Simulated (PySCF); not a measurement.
3-bromo-1-chloro-1-fluoropropa-1,2-diene (C₃HBrClF), SMILES ClC(=C=CBr)F. Atoms are numbered in the order given.

```xyz
7

F     -2.3700    -1.4251     0.4518
C     -1.7005    -0.5129    -0.2419
Cl    -2.7353     0.7089    -0.8837
C     -0.4030    -0.5471    -0.4306
C      0.8894    -0.5428    -0.6080
Br     2.1060     0.3264     0.5737
H      1.4047    -1.0324    -1.4412
```
Charge 0, spin multiplicity 1.

The structure is a stationary point at r2SCAN-D4/def2-SVP.

These are PBE/def2-TZVP in PySCF values and carry that method's errors.

ESP charges are fitted to the potential on shells at 1.4 to 2.0 van der Waals radii. Atomic charges (e):

```
atom  ESP fit  Löwdin    IAO  meta-Löwdin
----  -------  ------  -----  -----------
F1      -0.06    0.24  -0.21        -0.20
C2       0.06     [?]   0.23         0.24
Cl3     -0.01     [?]   0.04         0.02
C4       0.07   -0.13  -0.08        -0.09
C5      -0.27   -0.39  -0.20        -0.13
Br6      0.00     [?]   0.04         0.00
H7       0.22    0.15   0.19         0.16
```

Question: Fill in the missing entries. (An estimate is asked for; the answer gives what the named calculation found.)

Answer: 
- C2, Löwdin: -0.64
- Cl3, Löwdin: 0.44
- Br6, Löwdin: 0.33

Question: Give the Mayer and Wiberg (Löwdin basis) orders of the bonds. (Estimate from the structure and the level; the computed values follow.)

Answer: 
```tsv
bond	Mayer	Wiberg
F1–C2	1.17	1.81
C2–Cl3	1.27	1.75
C2–C4	1.71	1.97
C4–C5	1.91	2.11
C5–Br6	1.14	1.62
C5–H7	0.92	0.85
```
